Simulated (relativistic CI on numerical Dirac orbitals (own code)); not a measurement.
Lv77+: sensitivity of the levels to the model

Base calculation: Dirac-Coulomb-Breit CI, orbitals from a KLI potential per configuration, model QED (radiative potential, 1s self-energy scaled to tabulated hydrogen-like ionisation energies up to Z = 110 and extrapolated), unscaled Slater integrals.

Configuration list (outside the closed core [Ar] 3d10): 4s²4p⁶4d³, 4s²4p⁶4d²4f, 4s²4p⁵4d⁴, 4s²4p⁵4d³4f, 4s4p⁶4d⁴, 4s4p⁶4d³4f, 4s²4p⁶4d4f5s, 4s²4p⁶4d²5s, 4s²4p⁶4d²5p, 4s²4p⁵4d³5s, 4s²4p⁶4d²5d, 4s²4p⁶4d²5f, 4s²4p⁶4d5s5p, 4s²4p⁶4d²5g, 4s²4p⁵4d³5p, 4s4p⁶4d²4f5s, 4p⁶4d⁴4f, 4s²4p⁶4d²6s, 4s4p⁶4d³5s, 4s²4p⁶4d²6p, 4s²4p⁶4d²6f, 4s²4p⁶4d²7p, 4s²4p⁶4d4f², 4s²4p⁶4f³, 4s²4p⁵4d4f³, 4s4p⁶4d4f³, 4s²4p⁶4f²5s, 4s²4p⁶4d5s², 4s²4p⁶4f5s², 4s²4p⁵4d4f5s², 4s4p⁶4d4f5s², 4s²4p⁶4d5p², 4s²4p⁶4f5p², 4s²4p⁵4d4f5p², 4s4p⁶4d4f5p², 4s²4p⁶5s5p². Double excitations out of closed p, d and f shells are left out; levels of such configurations are missing from the list, as are those of other unlisted configurations, and high levels can miss mixing partners. These lack a partner that the ground configuration has and come out too high: 4s²4p⁶4d²5p, 4s²4p⁵4d³5s, 4s²4p⁶4d²5d, 4s²4p⁶4d²5f, 4s²4p⁶4d²5g.

Variants: (1) valence Slater integrals scaled by 0.9; (2) QED terms removed; (3) only the first 3 configurations. Shifts of the energy above 4s²4p⁶4d³ ²D3/2, in eV, for the lowest level and the first level of each name with at least 55 % of one term (blank where a level changes its place among those of its configuration and J or its character, or is not in the variant):

| Level | Base | Δ(1) | Δ(2) | Δ(3) |
| --- | --- | --- | --- | --- |
| 4s²4p⁶4d³ ²D3/2 | 0.000 | 0.000 | 0.000 | 0.000 |
| 4s²4p⁶4d³ ⁴F5/2 | 183.540 | +0.719 | -0.322 | -0.105 |
| 4s²4p⁶4d³ ⁴F7/2 | 373.573 | +0.780 | -0.644 | -0.185 |
| 4s²4p⁶4d³ ²H11/2 | 384.541 | -0.367 | -0.644 | +0.111 |
| 4s²4p⁶4d³ ²F7/2 | 391.058 | -0.960 | -0.642 | +0.233 |
| 4s²4p⁶4d²4f ⁴I°9/2 | 562.974 | +0.993 | +0.114 | -5.394 |
| 4s²4p⁵4d⁴ ²K°15/2 | 712.976 | +0.928 | +1.453 | -5.536 |

At this charge energies of transitions that change n are usually good to better than 1 %, and those within a shell (Δn = 0) to a few per cent.

Ionisation energy from the two ground configurations alone: base 6287.74 eV.

LS names give the leading component of a level, which can be under half, so a name can repeat, a term be missing and a line seem to break the LS rules.

Time and hardware: 4 timed runs behind this took 0.35 to 21 s of wall time each, on one thread of Arm Neoverse N1 or Intel Xeon Platinum 8375C (Ice Lake). The hosts were shared with other jobs.
